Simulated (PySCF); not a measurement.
SMILES N[SiH2]O[Si](C)(C)C (C3H13NOSi2) (GFN2-xTB optimised geometry):

```
20

Si    -0.734    -0.787    -2.403
C     -1.470    -0.022    -3.982
C     -1.957    -2.006    -1.596
C      0.924    -1.652    -2.754
O     -0.484     0.465    -1.386
Si     0.080     1.086     0.000
N     -0.389     0.026     1.275
H     -0.789     0.697    -4.424
H     -1.676    -0.784    -4.727
H     -2.402     0.496    -3.774
H     -2.199    -2.829    -2.260
H     -2.889    -1.513    -1.333
H     -1.541    -2.429    -0.686
H      1.641    -0.960    -3.186
H      0.808    -2.481    -3.446
H      1.359    -2.043    -1.839
H     -0.508     2.429     0.000
H      1.541     1.086     0.000
H     -0.128     0.253     2.220
H     -1.321    -0.355     1.257
```

Computed with B3LYP/def2-SVP in PySCF.

### Question
What are the frontier orbital energies and the dipole moment?

### Answer
HOMO-2 -7.71 eV, HOMO-1 -7.61 eV, HOMO -6.92 eV, LUMO 1.11 eV, LUMO+1 1.20 eV; dipole moment 1.32 D.

On the same geometry PBE/def2-SVP (PySCF) gives HOMO-2 -6.57 eV, HOMO-1 -6.44 eV, HOMO -5.69 eV, LUMO 0.51 eV, LUMO+1 0.60 eV; dipole moment 1.34 D.

Meta-Löwdin charges at B3LYP/def2-SVP: Si1 1.12, C2 -0.55, C3 -0.56, C4 -0.56, O5 -0.81, Si6 0.99, N7 -0.70, H8 0.11, H9 0.10, H10 0.11, H11 0.11, H12 0.10, H13 0.11, H14 0.11, H15 0.11, H16 0.11, H17 -0.16, H18 -0.15, H19 0.21, H20 0.21.
